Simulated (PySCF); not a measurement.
SiHClBr2, SMILES Br[SiH](Br)Cl. Atoms are numbered in the order given.

```xyz
5

Si     0.5742     0.4241     0.0000
Cl    -0.2193     2.3128     0.0000
Br    -0.0909    -0.6538    -1.8044
Br    -0.0909    -0.6538     1.8044
H      2.0498     0.5134     0.0000
```

Geometry: PBE0-D3(BJ)/def2-SVP.

The numbers are results of PBE0/def2-TZVP run with PySCF, not measurements.

Atomic charges (e):

```tsv
atom	IAO	Löwdin	meta-Löwdin	Mulliken
Si1	0.83	-0.68	0.77	0.49
Cl2	-0.29	0.26	-0.26	-0.19
Br3	-0.22	0.22	-0.22	-0.16
Br4	-0.22	0.22	-0.22	-0.16
H5	-0.11	-0.03	-0.07	0.02
```

Computed Mayer and Wiberg (Löwdin basis) orders of the bonds:
| bond | Mayer | Wiberg |
|---|---|---|
| Si1–Cl2 | 1.21 | 1.88 |
| Si1–Br3 | 1.21 | 1.84 |
| Si1–Br4 | 1.21 | 1.84 |
| Si1–H5 | 0.92 | 0.93 |
